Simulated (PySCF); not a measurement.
Finite-field polarisability of C (carbon, neutral)

[He] 2s2 2p2, high-spin 3P determinant. All numbers are calculated (PySCF 2.14, the spin-free X2C one-electron Hamiltonian (Gaussian nucleus), in aug-cc-pCVTZ-DK). Frozen: 1s2. Energy changes in a uniform field (μhartree):

```json
{"axis": "x", "F (au)": "0.0043", "HF": "-100.352", "MP2": "-89.809", "CCSD": "-94.151", "CCSD(T)": "-94.765"}
{"axis": "x", "F (au)": "0.0086", "HF": "-401.453", "MP2": "-359.485", "CCSD": "-376.725", "CCSD(T)": "-379.176"}
{"axis": "y", "F (au)": "0.004", "HF": "-99.793", "MP2": "-98.820", "CCSD": "-98.857", "CCSD(T)": "-99.423"}
{"axis": "y", "F (au)": "0.008", "HF": "-399.481", "MP2": "-395.668", "CCSD": "-395.850", "CCSD(T)": "-398.127"}
```

By symmetry the remaining axis equals y.

Derive α along x at CCSD(T) from the two fields.

With ΔE = −αF²/2 − γF⁴/24, α = −(16 ΔE(F) − ΔE(2F))/(6F²) = 10.25 bohr³.

And the mean polarisability at each level?

The components xx, yy, zz at CCSD(T) are 10.25, 12.42, 12.42, the third axis being equal by symmetry to one of the two computed. Means: HF 11.93, MP2 11.47, CCSD 11.63, CCSD(T) 11.70 bohr³. Reference: 11.3 ± 0.4 bohr³ (recommended; Schwerdtfeger and Nagle, table of static dipole polarizabilities (2023 update)).
